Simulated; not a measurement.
Reactions of CH$_{8}$FNSi$_{2}$ (`C[SiH2]N[SiH2]F`).

Program: an electronic-structure code. Geometries: PBE0-D4/def2-TZVP. ΔE: electronic, gas phase. CCSD(T)/CBS is the MP2 limit (def2-TZVPP, def2-QZVPP) plus CCSD(T) − MP2 in def2-TZVPP, frozen cores. This one scheme is used for every species. One conformer a species, not always the lowest.

Order these by ΔE at CCSD(T)/CBS, lowest first. (An estimate is asked.)
A. `C[SiH2]N[SiH2]F` → `F[SiH2]NC[SiH3]`
B. `C[SiH2]N[SiH2]F` + `F[SiH](F)S` → `F[SiH2]S[SiH](F)F` + `C[SiH2]N`
C. `C[SiH2]N[SiH2]F` + `CC(Cl)CCl` → `CCC(Cl)CCl` + `F[SiH2]N[SiH3]`
D. `C[SiH2]N[SiH2]F` + `FCS` → `C[SiH2]SCF` + `N[SiH2]F`

D (-2.3 kJ/mol), B (+15.8 kJ/mol), C (+46.4 kJ/mol), A (+160.3 kJ/mol).

Largest T1 diagnostic: 0.012, for `F[SiH2]S[SiH](F)F`.

Wall times of runs on species here: PBE0-D4/def2-TZVP vibrational analysis (7 runs), 38 s to 2.4 min each. They ran on 2 to 4 threads of various AMD EPYC, Arm Neoverse and Intel Xeon processors (where recorded), plus one NVIDIA H100 GPU for one of the runs. Some shared hosts and GPUs; development build.
